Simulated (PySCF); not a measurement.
Br, SMILES `[Br]` (charge 0, multiplicity 2)

These are PySCF 2.14.0 with TPSSh-D3(BJ)/def2-TZVP values and carry that method's errors.

The highest occupied spin orbital comes out as -8.08 eV and the dipole moment is 0.000 e·Å. The total energy comes out as -70042.74 eV and the cost is around 6 core-seconds (rough).

```xyz
1

Br     0.0000     0.0000     0.0000
```
Charge 0, spin multiplicity 2.
